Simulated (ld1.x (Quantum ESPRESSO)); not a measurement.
# Logarithmic derivatives: erbium (Er), ultrasoft

```
Element                 : erbium (Er)
Generator               : ld1.x (Quantum ESPRESSO) 7.5
Type                    : ultrasoft
Functional              : PW91
Relativity              : fully relativistic
Frozen core             : [Kr] 4d10 4f11
Valence charge          : 11
Reference configuration : 5s2 5p6 5d1 6s1.5 6p0.5
Partial waves           : 5s (bound): rcut 1.60, rcutus 1.85 bohr; 6s (bound): rcut 1.60, rcutus 1.85 bohr; 5p (bound): rcut 1.90, rcutus 2.65 bohr; 6p (bound): rcut 1.90, rcutus 2.65 bohr; 5d (bound): rcut 2.95, rcutus 3.60 bohr; 5d channel at 0.75 Ry: rcut 2.95, rcutus 3.60 bohr
Local potential         : all-electron potential smoothed inside 2.00 bohr (lloc = -1)
Core correction         : none
Augmentation charge     : built from norm-conserving waves at rcut, not smoothed further
```

Open shells are filled in proportion to 2j + 1 (rel_dist='average').

The phase is arctan(r·u′/u) with u = r·R(r), unwrapped; energies in Ry, scanned from -6 to 5 Ry. A pole is an energy at which the radial function vanishes at the test radius. The pseudo phase is shifted by a multiple of π to meet the all-electron one at the reference energy, and phase errors are pseudo minus all-electron; the curves can meet again beyond the range given. Levels narrower than the energy grid can be missing from the lists of poles. n/a: not evaluated, since a narrow level or a reset projector energy made the automatic matching unsafe.

```csv
channel,radius (bohr),reference energy (Ry),"poles, all-electron","poles, pseudo",unbroken range about the reference energy with phases within 0.05 rad,phase error 1 Ry above the reference energy (rad)
s,3.90,-0.36,"0.34, 4.18",0.73,n/a,n/a
p1/2,3.90,-0.14,"-2.53, 0.98","0.88, 3.62",not even at the reference energy,-0.023
p3/2,3.90,-0.12,"-2.11, 1.18","-2.21, 1.20, 3.50",not even at the reference energy,+0.054
d3/2,3.90,-0.21,"-0.02, 2.59","-0.04, 0.21, 0.72",not even at the reference energy,-5.739
d5/2,3.90,-0.19,"0.03, 2.65","0.01, 0.71",not even at the reference energy,-2.661
```

A Bessel basis up to 400 Ry misses an occupied level by 1.16 Ry, so cutoffs and ghosts were not judged. Its overlap operator is not positive definite in a basis up to 400 Ry (lowest eigenvalue p1/2 -0.88, p3/2 -0.45, d3/2 -25.00, d5/2 -18.17), so the file is unfit for use: the generalised eigenproblem breaks down once the basis is large enough, and its test numbers describe a broken file. The potential misses its own reference levels by up to 1.6 eV, so it is not fit for use.

Phases in the p3/2 channel:

```csv
E (Ry),all-electron,pseudo
-6.00,1.462,1.462
-5.48,1.457,1.457
-4.96,1.451,1.450
-4.44,1.443,1.443
-3.92,1.434,1.433
-3.40,1.422,1.422
-2.88,1.406,1.404
-2.36,1.376,1.364
-1.84,-1.767,-1.771
-1.32,-1.822,-1.821
-0.80,-1.923,-1.909
-0.28,-2.283,-2.163
0.24,-4.101,-3.621
0.76,-4.597,-4.518
1.28,-4.731,-4.743
1.80,-4.824,-5.299
2.32,-4.959,-7.634
2.84,-5.502,-7.785
3.36,-7.377,-7.843
3.88,-7.683,-7.881
4.40,-7.775,-7.915
4.92,-7.825,-7.952
```

The calculation behind this needed 4.4 s (wall time) on one thread (processor not recorded).
